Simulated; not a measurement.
Reactions of `C[O][Hf]1234([NH2])([N](C)C)[CH]5[CH]1[CH]2[CH]3[CH]54`.

Computed with an electronic-structure code on PBE0-D4/def2-TZVP structures; ΔE is electronic, products minus reactants. CCSD(T)/CBS adds triple-zeta CCSD(T) − MP2 to the extrapolated MP2 energy (def2 sets, frozen cores). This one scheme is used for every species. Functionals use def2-TZVPP. Elements past krypton have def2 core potentials. For Hf, Zr outer-core shells are correlated without core-valence functions, which leaves a few kJ/mol of doubt a bond. One conformer a species, not always the lowest. Close contacts that the SMILES don't draw, and that count in the energies: H···Hf 2.67 Å in `C[O][Hf]1234([F])([N](C)C)[C@H]5[C@@H]1[C@@H]2[C@@H]3[C@H]54`.

| reaction | PBE-D4 (kJ/mol) | PBE0-D4 (kJ/mol) | ωB97X-V (kJ/mol) | r2SCAN-D4 (kJ/mol) |
| --- | --- | --- | --- | --- |
| `C[O][Hf]1234([NH2])([N](C)C)[C@H]5[C@@H]1[C@@H]2[C@@H]3[C@H]54` + CH₄ → `C[O][Hf]1234([CH3])([N](C)C)[C@H]5[C@@H]1[C@@H]2[C@@H]3[C@H]54` + NH₃ | 98 | 97 | 99 | 101 |
| `C[O][Hf]1234([NH2])([N](C)C)[C@H]5[C@@H]1[C@@H]2[C@@H]3[C@H]54` + `C=C(N)Cl` → `C[O][Hf]1234([Cl])([N](C)C)[C@H]5[C@@H]1[C@@H]2[C@@H]3[C@H]54` + `C=C(N)N` | -138 | -148 | -146 | -146 |
| `C[O][Hf]1234([NH2])([N](C)C)[C@H]5[C@@H]1[C@@H]2[C@@H]3[C@H]54` + H₂O → `C[O][Hf]1234([OH])([N](C)C)[C@H]5[C@@H]1[C@@H]2[C@@H]3[C@H]54` + NH₃ | -60 | -59 | -65 | -64 |
| `C[O][Hf]1234([NH2])([N](C)C)[C@H]5[C@@H]1[C@@H]2[C@@H]3[C@H]54` + H–F → `C[O][Hf]1234([F])([N](C)C)[C@H]5[C@@H]1[C@@H]2[C@@H]3[C@H]54` + NH₃ | -125 | -124 | -133 | -133 |
| `C[O][Hf]1234([NH2])([N](C)C)[C@H]5[C@@H]1[C@@H]2[C@@H]3[C@H]54` + HCl → `C[O][Hf]1234([Cl])([N](C)C)[C@H]5[C@@H]1[C@@H]2[C@@H]3[C@H]54` + NH₃ | -119 | -124 | -122 | -124 |
| `C[O][Hf]1234([NH2])([N](C)C)[C@H]5[C@@H]1[C@@H]2[C@@H]3[C@H]54` + `[OH][Zr]([OH])([F])[F]` → `C[O][Hf]1234([OH])([N](C)C)[C@H]5[C@@H]1[C@@H]2[C@@H]3[C@H]54` + `[NH2][Zr]([OH])([F])[F]` | 7 | 8 | 9 | 8 |
| `C[O][Hf]1234([NH2])([N](C)C)[C@H]5[C@@H]1[C@@H]2[C@@H]3[C@H]54` + `COB(F)S` → `C[O][Hf]1234([F])([N](C)C)[C@H]5[C@@H]1[C@@H]2[C@@H]3[C@H]54` + `COB(N)S` | -84 | -84 | -86 | -85 |
| `C[O][Hf]1234([NH2])([N](C)C)[C@H]5[C@@H]1[C@@H]2[C@@H]3[C@H]54` + `CB1OC1C` → `C[O][Hf]1234([CH3])([N](C)C)[C@H]5[C@@H]1[C@@H]2[C@@H]3[C@H]54` + `CC1OB1N` | 5 | 3 | 6 | 5 |

Question: Give the CCSD(T)/CBS values in the same order. (Best estimate.)

Answer: The calculation gave: 96, -141, -56, -119, -121, 12, -78, 6 kJ/mol.

Largest T1 diagnostic: 0.017, for `[OH][Zr]([OH])([F])[F]`.

Wall times of runs on species here (2 to 29 atoms): PBE-D4/def2-TZVPP single point (18 runs), 0.2 to 10 s each on 2 to 11 threads, plus one NVIDIA H100 GPU for 5 of the runs; r2SCAN-D4/def2-TZVPP single point (18 runs), 0.45 to 12 s each on 2 to 11 threads, plus one NVIDIA H100 GPU for 5 of the runs; PBE0-D4/def2-TZVP relaxation (18 runs), 0.65 s to 4.4 min each on 2 to 11 threads, plus one NVIDIA H100 GPU for 6 of the runs; CCSD(T)/def2-TZVPP single point (18 runs), 0.25 s to 3.2 min each on 2 to 11 threads, plus one NVIDIA H100 GPU for 6 of the runs. They ran on various AMD EPYC, Arm Neoverse and Intel Xeon processors (where recorded). Some hosts and some GPUs were shared, so the times are rough. The program was a development build.
